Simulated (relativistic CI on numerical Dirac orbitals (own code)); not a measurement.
Radial Dirac CI calculation of Cs II.

Command:

```sh
python run_levels.py task.json out
```

Input:

```
atom Cs  Z=55  charge=1  electrons=54
nucleus A=133  rms_radius_fm=4.8041
hamiltonian dirac-coulomb  breit=on  qed=on  c_scale=1
orbitals kli  potential=per-configuration
slater_scale 1
correlation none
mixing on
grid step=0.0125 r_max=129.7
scf mixing=2.5 start=green max_iterations=96 tolerance=2e-08 node_fill=0.05
configurations
  [Kr] 4d10 5s2 5p6
  [Kr] 4d10 5s2 5p5 5d
  [Kr] 4d10 5s2 5p4 5d2
  [Kr] 4d10 5s2 5p5 6s
  [Kr] 4d10 5s2 5p5 6p
end
```

Output:

```
SCF 1: [Kr] 4d10 5s2 5p6
 iter      energy (Ha)   residual   last orbital (Ha)
    1     -7780.981805   1.25e+00     -0.99577
    2     -7681.479860   5.71e+00     -0.42592
    3     -7782.226354   1.01e+00     -1.45651
    4     -7786.474612   2.21e-01     -0.95145
    5     -7786.583063   1.48e-01     -0.94271
    6     -7786.575655   1.61e-01     -0.95568
    7     -7786.621980   8.35e-03     -0.83894
    8     -7786.621843   1.09e-03     -0.83389
    9     -7786.621775   5.69e-04     -0.83407
   10     -7786.621749   2.40e-05     -0.83364
   11     -7786.621748   2.82e-06     -0.83362
   12     -7786.621748   4.76e-07     -0.83362
   13     -7786.621748   2.26e-07     -0.83362
   14     -7786.621748   1.14e-07     -0.83362
   15     -7786.621748   7.16e-09     -0.83362
SCF 2: [Kr] 4d10 5s2 5p5 5d
 iter      energy (Ha)   residual   last orbital (Ha)
    1     -7780.625440   1.24e+00     -0.35304
    2     -7702.079459   5.18e+00     -0.17891
    3     -7782.695078   8.44e-01     -0.61759
    4     -7785.968245   1.93e-01     -0.34345
    5     -7786.058409   1.13e-01     -0.33547
    6     -7786.057693   1.15e-01     -0.33631
    7     -7786.079112   1.57e-02     -0.29307
    8     -7786.080583   5.44e-03     -0.30066
    9     -7786.080312   2.21e-04     -0.29888
   10     -7786.080347   4.82e-04     -0.29911
   11     -7786.080326   2.23e-05     -0.29896
   12     -7786.080323   4.35e-06     -0.29895
   13     -7786.080324   4.30e-06     -0.29896
      ... 36 steps not shown
SCF 5: [Kr] 4d10 5s2 5p5 6p
 iter      energy (Ha)   residual   last orbital (Ha)
    1     -7780.667302   1.24e+00     -0.27138
    2     -7715.381291   4.76e+00     -0.18797
    3     -7783.618476   7.12e-01     -0.29772
    4     -7785.950355   1.63e-01     -0.25371
    5     -7786.025192   7.51e-02     -0.25140
    6     -7786.030579   4.81e-02     -0.24816
    7     -7786.032327   6.79e-03     -0.24490
    8     -7786.032979   4.42e-03     -0.24597
    9     -7786.032784   3.30e-04     -0.24566
   10     -7786.032768   5.67e-05     -0.24563
   11     -7786.032765   3.33e-06     -0.24562
   12     -7786.032765   7.60e-08     -0.24562
   13     -7786.032765   6.41e-08     -0.24562
   14     -7786.032765   1.02e-07     -0.24562
   15     -7786.032765   5.45e-09     -0.24562
orbital energies (Ha): 4s -8.4271  4p1/2 -6.5956  4p3/2 -6.0959  4d3/2 -3.1210  4d5/2 -3.0383  5s -1.3324  5p1/2 -0.8923  5p3/2 -0.8336
configuration averages (Ha): Dirac-Coulomb, Breit, QED
  5p6                          -7786.621748    6.149442    4.098188
  5p5 5d                       -7786.080324    6.148686    4.098245
  5p4 5d2                      -7785.483961    6.147782    4.098283
  5p5 6s                       -7786.116433    6.148985    4.098482
  5p5 6p                       -7786.032765    6.149013    4.098307
levels: no., configuration, term, J, E (cm-1), weight
   1 5p6                    1S   0                0.0  0.97
   2 5p5 6s                 3P*  2           112681.1  0.76
   3 5p5 5d                 3P*  0           112965.7  0.96
   4 5p5 5d                 3P*  1           113238.4  0.63
   5 5p5 6s                 1P*  1           117694.1  0.47
   6 5p5 5d                 3F*  4           118403.0  1.00
   7 5p5 5d                 3P*  2           119510.7  0.60
   8 5p5 5d                 3F*  3           120557.7  0.77
   9 5p5 5d                 3F*  2           123161.9  0.51
  10 5p5 5d                 3D*  3           125999.0  0.59
  11 5p5 6s                 3P*  0           129043.1  0.96
  12 5p5 6s                 3P*  1           129746.5  0.57
  13 5p5 6p                 3S   1           130064.1  0.78
  14 5p5 6p                 3D   2           132088.8  0.53
lowest total energy -7776.414835 Ha
end: converged
```

Against the reference input this run has: SCF mixing 2.5. The reference run ends at -7776.414835 Ha with Breit and QED terms. The iteration limit was 96 against 150. The change (SCF mixing 2.5) leaves the energy and the levels as they were.

With so few configurations and no correlation, terms lie too far apart (by 10 to 50 % or more near neutrality), their order can be wrong, and levels of other configurations are missing.
